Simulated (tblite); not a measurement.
Compound: C₁₃H₁₀S.
Cartesian coordinates in Å at the GFN2-xTB level; atoms count from 1:
```xyz
24
C13H10S angstrom
S      0.230    1.082   -2.762
C      0.103    0.482   -1.237
C      1.300    0.240   -0.440
C      1.351   -0.824    0.466
C      2.502   -1.067    1.191
C      3.612   -0.253    1.033
C      3.573    0.802    0.134
C      2.431    1.042   -0.602
C     -1.207    0.191   -0.669
C     -1.449    0.369    0.696
C     -2.704    0.128    1.219
C     -3.733   -0.303    0.396
C     -3.505   -0.476   -0.960
C     -2.257   -0.224   -1.491
H      0.496   -1.475    0.575
H      2.534   -1.897    1.882
H      4.508   -0.444    1.605
H      4.438    1.436    0.006
H      2.391    1.862   -1.304
H     -0.655    0.727    1.336
H     -2.882    0.280    2.274
H     -4.711   -0.497    0.810
H     -4.306   -0.806   -1.605
H     -2.071   -0.355   -2.547
```

Level: GFN2-xTB in tblite, geometry and Hessian alike; calculated harmonic values, unscaled, isolated species. Against measured fundamentals such values can be off by several per cent, at times by over 20. One conformer, not necessarily the lowest.

Question: How many normal modes are there?

Answer: 24 atoms, non-linear: 3N − 6 = 66.

Question: What is the point group of the computed structure, and how do the modes divide by symmetry?

Answer: C2. The vibrations span 33 a + 33 b.

Question: How many distinct wavenumbers does the calculation give?

Answer: 66: C2 has no degenerate species.

Question: How many fundamentals are allowed in the infrared by symmetry?

Answer: 66 of 66: in C2 every mode is allowed. All fundamentals are allowed in the Raman spectrum.

Question: What zero-point energy do the modes add up to?

Answer: Half the sum of the wavenumbers, 40127 cm⁻¹, or 480.0 kJ/mol from 66 modes, 222.4 kJ/mol of it from above 1550 cm⁻¹.

Question: What thermal excitation has the softest real mode at 298.15 K?

Answer: 37.5 cm⁻¹ is a vibrational temperature θ of 54 K. The population of v = 1 over v = 0 is exp(−θ/T) = 0.83, and the mean quantum number is 5.

Time and hardware: the GFN2-xTB harmonic vibrations run behind this (24 atoms in its input) took 1.2 s (wall time) on one thread of AMD EPYC 9B45, with a peak memory of 0.18 GiB. The host was shared with other jobs, which can slow a run.
